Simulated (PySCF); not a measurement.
Intended: CH$_{4}$N$_{2}$S, charge -1, doublet, at a GFN2-xTB geometry (a state made from the parent by changing its charge; the spin is typed, not shown lowest) (in this run its highest filled SCF level lies above zero, so its values depend strongly on the basis, on diffuse functions most of all), WB97X/6-31G, TDA run with PySCF.

The PySCF input:
```python
from pyscf import gto, scf, dft, tdscf

mol = gto.Mole()
mol.atom = '''
    N     0.83005679   -1.28928905   -0.48634124
    C    -0.00101254   -0.34160305    0.23613082
    N    -1.33446412   -0.85908945    0.39117506
    S     0.27876071    1.33197789   -0.02479900
    H     0.98597325   -2.11183721    0.09793731
    H     1.72488337   -0.83734001   -0.65023806
    H    -1.71454483   -1.18532165   -0.50604190
    H    -1.91955651   -0.08887965    0.70450496
'''
mol.basis = '6-31g'
mol.charge = -1
mol.spin = 1
mol.verbose = 4
mol.build()

mf = dft.UKS(mol)
mf.xc = 'wb97x'
mf.kernel()
td = mf.TDA()
td.nstates = 5
td.max_cycle = 1
td.kernel()
td.analyze()
```

It wrote (shortened):

```
Excited State   1:      4.19736 eV    295.39 nm  f=0.0146
      21a ->   22a      0.97329
      21a ->   23a      0.10732
      21a ->   24a      0.18788
Excited State   2:      4.57182 eV    271.19 nm  f=0.0096
      19b ->   21b     -0.32096
      20b ->   21b      0.94507
Excited State   3:      5.10626 eV    242.81 nm  f=0.0048
      21a ->   22a     -0.18656
      21a ->   23a      0.86023
      21a ->   24a      0.47269
Excited State   4:      5.38297 eV    230.33 nm  f=0.2317
      21a ->   23a     -0.21094
      21a ->   24a      0.28324
      19b ->   21b      0.88282
      20b ->   21b      0.29907
Excited State   5:      5.61319 eV    220.88 nm  f=0.0428
      21a ->   23a      0.45139
      21a ->   24a     -0.81304
      19b ->   21b      0.33921
      20b ->   21b      0.11092

** Transition electric dipole moments (AU) **
state          X           Y           Z        Dip. S.      Osc.
  1         0.3303      0.1007      0.1500      0.1418      0.0146
  2         0.0555     -0.2870     -0.0192      0.0858      0.0096
  3         0.0774      0.1523      0.0960      0.0384      0.0048
  4        -0.5024     -1.2227      0.0974      1.7568      0.2317
  5         0.4046     -0.2943      0.2475      0.3116      0.0428

** Transition velocity dipole moments (imaginary part, AU) **
state          X           Y           Z        Dip. S.      Osc.
  1         0.0556      0.0120      0.0259      0.0039      0.0169
  2         0.0167     -0.0290     -0.0030      0.0011      0.0045
  3         0.0093      0.0339     -0.0236      0.0018      0.0064
  4        -0.0798     -0.1628     -0.0027      0.0329      0.1108
  5         0.0692     -0.0554      0.0529      0.0107      0.0345

** Transition magnetic dipole moments (imaginary part, AU) **
state          X           Y           Z
  1        -0.0078      0.0146     -0.1371
  2        -0.0522     -0.3672      0.1670
  3        -0.3898     -0.1088     -0.0473
  4        -0.1700      0.3001      0.0514
  5         0.1423     -0.3726     -0.0608
```

Task: What went wrong, and how is it mended?

Result: td.max_cycle is too small. The run doesn't converge: `TD-SCF states [0, 1, 2, 3, 4] not converged.`. Mend: leave the default.
```diff
 td.nstates = 5
-td.max_cycle = 1
 td.kernel()
```
The mended run converges to excitation energies of 4.003, 4.391, 4.800, 4.904 and 5.282 eV. The SCF energy, -548.04118 Eh, is the same in both runs.
